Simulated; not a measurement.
One change: `C[CH](Cl)[GeH2][F]` becomes `CC(Cl)[SiH2]N`.

PBE0-D4/def2-TZVP geometries, multiplicity 1. Each molecule was computed in one conformer, which needn't be the lowest.

Scalar relativity is left out up to krypton.

```tsv
property	`C[CH](Cl)[GeH2][F]`
LUMO energy (PBE0/def2-TZVPP) / eV	-0.03
HOMO–LUMO gap (B3LYP/def2-TZVPP) / eV	7.67
LUMO energy (PBE/def2-TZVPP) / eV	-1.02
HOMO–LUMO gap (PBE/def2-TZVPP) / eV	5.83
HOMO–LUMO gap (ωB97M-V/def2-TZVPP) / eV	12.29
HOMO energy (B3LYP/def2-TZVPP) / eV	-7.96
```

(1) What does the change do to each property? (An estimate is asked.)

Results:

(1) The program gave:
```json
{"property": "LUMO energy (PBE0/def2-TZVPP) / eV", "`CC(Cl)[SiH2]N`": "0.37", "shift": "0.40"}
{"property": "HOMO–LUMO gap (B3LYP/def2-TZVPP) / eV", "`CC(Cl)[SiH2]N`": "7.24", "shift": "-0.43"}
{"property": "LUMO energy (PBE/def2-TZVPP) / eV", "`CC(Cl)[SiH2]N`": "-0.58", "shift": "0.44"}
{"property": "HOMO–LUMO gap (PBE/def2-TZVPP) / eV", "`CC(Cl)[SiH2]N`": "5.40", "shift": "-0.43"}
{"property": "HOMO–LUMO gap (ωB97M-V/def2-TZVPP) / eV", "`CC(Cl)[SiH2]N`": "11.59", "shift": "-0.70"}
{"property": "HOMO energy (B3LYP/def2-TZVPP) / eV", "`CC(Cl)[SiH2]N`": "-7.14", "shift": "0.82"}
```

With PBE0 the HOMO rises by 0.82 eV and the LUMO rises by 0.40 eV, so the gap narrows by about 0.42 eV. PBE moves the HOMO by 0.87 eV and ωB97M-V by 0.74 eV.

B3LYP here is the variant with VWN-RPA as its local correlation; programs differ in this.

Positive LUMOs are unbound, so they and the gaps depend on the basis.

Wall times of runs on species here (11 to 13 atoms): PBE0-D4/def2-TZVPP single point (2 runs), 3.3 to 6.5 s each on 2 to 4 threads; wB97M-V/def2-TZVPP single point (2 runs), 13 to 21 s each on 2 to 4 threads; PBE0-D4/def2-TZVP relaxation (2 runs), 14 to 30 s each on 2 to 4 threads, plus one NVIDIA H100 GPU for one of the runs. They ran on AMD EPYC 7R13 or Arm Neoverse V2. The hosts and some GPUs were shared with other jobs. The program was a development build.
